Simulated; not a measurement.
Input (FCI/def2-SVP):

Input:
```yaml
crystal:
  periodic: [false, false, false]
  atoms:
    - {symbol: Se, position_ang: [0.00000000, 0.00000000, 0.00000000]}
basis:
  gaussian:
    orbitals: def2-SVP
magnetization: {spin_polarized: true, initial_magnetization: 2}
correlation: {method: fci, electrons: outside_noble_gas}
scf: {lower_state_search: full}
```

End of the output:

```
Functional definition: HF
integrals: 0.01 GiB planned
283 factors; integrals over basis functions are off by at most 4.8e-8 eV
mean field: 0.07 GiB planned
mean field evaluation 1: about -65294.3736 eV, gradient 4.0e0 eV
mean field evaluation 2: about -65294.3743 eV, gradient 4.0e0 eV
mean field evaluation 4: about -65294.5290 eV, gradient 3.7e-1 eV
mean field evaluation 8: about -65294.5303 eV, gradient 7.7e-4 eV
mean field evaluation 16: about -65294.5303 eV, gradient 1.5e-3 eV
mean field evaluation 32: about -65294.5303 eV, gradient 8.9e-5 eV
mean field -65294.53028722 eV, -2399.5297298330 hartree, gradient 4.0e-6 eV, S^2 2.006864; 5 other end points of the search recorded, 0 dependent functions left out
14 core orbitals not correlated
reference -65294.42670271 eV, -2399.5259231725 hartree; 4, 2 occupied and 14, 16 virtual orbitals, 283 factors
configuration interaction: 0.05 GiB planned
state -65297.02539700 eV, -2399.6214234262 hartree
Total energy: -65297.02539700 eV, -2399.6214234262 hartree
```
